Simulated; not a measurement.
Species: CH₄B₂O (charge 0, multiplicity 1), formula CH₄B₂O.

Question: How many basis functions does frozen-core CCSD(T)/cc-pVTZ // B3LYP-D3(BJ)/def2-TZVP use, how many core orbitals are frozen, and how many electrons are correlated?

Answer: 176 basis functions and 4 frozen orbitals, which leaves 20 correlated electrons. Core time is of the order of minutes.
